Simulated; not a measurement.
Reaction (cleavage of the Si–Al bond): `CN[SiH2][AlH2]` + H–F → `CN[SiH2]F` + `[AlH3]`

Calculated with an electronic-structure code (gas phase, PBE0-D4/def2-TZVP geometries, no zero-point term in ΔE). CBS: MP2 limit from def2 TZ/QZ plus the TZ coupled-cluster correction, frozen cores. This one scheme is used for every species. One conformer a species, not always the lowest.

```tsv
species	HF/def2-QZVPP energy (Eh)
`CN[SiH2][AlH2]`	-627.89256
H–F	-100.07004
`CN[SiH2]F`	-484.38979
`[AlH3]`	-243.64927
```

Q: Work out ΔE.

A: ΔE = (-484.38979) + (-243.64927) − (-627.89256) − (-100.07004) = -0.07646 Eh = -48.0 kcal/mol. CCSD(T)/CBS gives -39.7 kcal/mol.

Largest T1 diagnostic among the species: 0.011.

From PBE to PBE0 (25 % exact exchange), in def2-TZVPP and without D4, ΔE moves by −1.4 kcal/mol. In def2-TZVPP, CCSD(T) changes the Hartree–Fock value by +7.6 kcal/mol (the triples alone add +1.0 kcal/mol) and MP2 changes it by +5.8 kcal/mol.

Wall-clock times of runs on species here: MP2/def2-QZVPP single point (2 runs), 21 to 23 s each. They ran on 2 to 4 threads of Arm Neoverse V1 (where recorded). Some shared hosts; development build.
